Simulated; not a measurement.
Relaxation path of [AlH3]+ (intended: bonds Al1–H2, Al1–H3, Al1–H4) (all coordinates scaled by 1.25). Method: frozen-core CCSD(T)/def2-TZVP, unrestricted.

```xyz
4

Al     0.0000     0.0000     0.0000
H      0.8304    -0.5408     1.6684
H     -0.3893     1.8726    -0.3278
H     -0.4411    -1.3319    -1.3406
```
Charge +1, spin multiplicity 2.

Energy above the end point at the optimiser's evaluations (trial steps that it rejected included):

(evaluation, kcal/mol): (1, 38.38); (2, 17.86); (3, 9.46); (4, 4.08); (5, 0.69); (6, 0.19); (7, 0.00); (8, 0.00)

Distances along the way (Å):

```
evaluation  Al1–H3  Al1–H2  Al1–H4
----------  ------  ------  ------
1             1.94    1.94    1.94
2             1.58    1.93    1.93
3             1.55    1.74    1.74
5             1.54    1.70    1.70
6             1.55    1.68    1.68
8             1.55    1.67    1.67
```

Outcome: the intended bonds are there; minimum (C2v). <S²> of the reference = 0.78.
